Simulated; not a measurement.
Values are calculated unless marked as measured or tabulated.
Correlation energies from several functionals, in hartree. Species: Ac+ [Rn] 7s2; Au [Xe] 4f14 5d10 6s1. Level of theory: non-relativistic Kohn-Sham, exchange-only B88, spin-polarised, spherical densities, point nucleus (a radial shooting solver on a logarithmic mesh with Libxc functionals). Every spin shell is full or empty, so the densities are truly spherical. Functionals are evaluated on that one density, not self-consistently.

[
 {"functional": "PW92", "Ac+": "-9.2506", "Au": "-8.2017"},
 {"functional": "VWN5", "Ac+": "-9.2868", "Au": "-8.2353"},
 {"functional": "PZ", "Ac+": "-9.2622", "Au": "-8.2077"},
 {"functional": "Wigner", "Ac+": "-4.7464", "Au": "-4.2574"},
 {"functional": "PBEsol", "Ac+": "-6.1099", "Au": "-5.4064"},
 {"functional": "LYP", "Ac+": "-4.7843", "Au": "-4.2820"},
 {"functional": "PW91", "Ac+": "-5.8579", "Au": "-5.1797"},
 {"functional": "AM05", "Ac+": "-8.7280", "Au": "-7.7266"},
 {"functional": "OP (B88)", "Ac+": "-4.6890", "Au": "-4.1959"},
 {"functional": "TPSS", "Ac+": "-5.4591", "Au": "-4.8265"},
 {"functional": "revTPSS", "Ac+": "-5.5063", "Au": "-4.8680"},
 {"functional": "SCAN", "Ac+": "-5.5088", "Au": "-4.8724"},
 {"functional": "r2SCAN", "Ac+": "-5.5293", "Au": "-4.8863"},
 {"functional": "B95", "Ac+": "-6.8185", "Au": "-5.9782"},
 {"functional": "Tao-Mo", "Ac+": "-5.3435", "Au": "-4.7209"}
]

Run times: of two timed runs behind this, the shorter needed 0.44 s of wall time and the longer 0.46 s, on one thread (processor not recorded).
